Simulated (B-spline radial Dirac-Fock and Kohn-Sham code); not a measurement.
# Energy-loss ionisation edge P4 of Og

System: atomic oganesson in the configuration 1s2 2s2 2p6 3s2 3p6 3d10 4s2 4p6 4d10 4f14 5s2 5p6 5d10 5f14 6s2 6p6 6d10 7s2 7p6 (predicted ground configuration). Level of theory: the first Born approximation with generalised oscillator strengths from a Dirac-Hartree-Slater potential (longitudinal and transverse terms; continuum final states only, so no white lines or fine structure); a B-spline atomic structure program. The edge is taken at 45.33 eV (orbital energy of the model).

Partial cross sections σ(β, Δ) in barn, integrated over a window Δ above the edge and up to the collection semi-angle β, for parallel illumination:

```tsv
E₀ (kV)	β (mrad)	Δ = 25 eV	Δ = 50 eV	Δ = 100 eV	Δ = 200 eV	Δ = 300 eV
60	10	581000	688000	721000	727000	728000
60	50	690000	859000	924000	957000	964000
60	100	691000	862000	927000	965000	976000
80	5	405000	474000	494000	498000	498000
80	10	497000	591000	620000	626000	627000
100	5	367000	431000	450000	454000	454000
100	20	481000	589000	627000	640000	641000
100	50	?	?	?	?	?
100	100	487000	606000	652000	677000	684000
120	20	431000	529000	565000	577000	578000
120	100	435000	540000	580000	602000	609000
200	10	316000	382000	404000	410000	411000
200	20	327000	403000	432000	444000	446000
300	100	275000	340000	365000	377000	381000
```

**Question.** Give the row for 100 kV and 50 mrad.

**Answer.** 487000 b for 25 eV, 606000 b for 50 eV, 651000 b for 100 eV, 675000 b for 200 eV, 682000 b for 300 eV.

Values without a named source are computed, but for edge energies of neutral atoms, which are taken from tables.
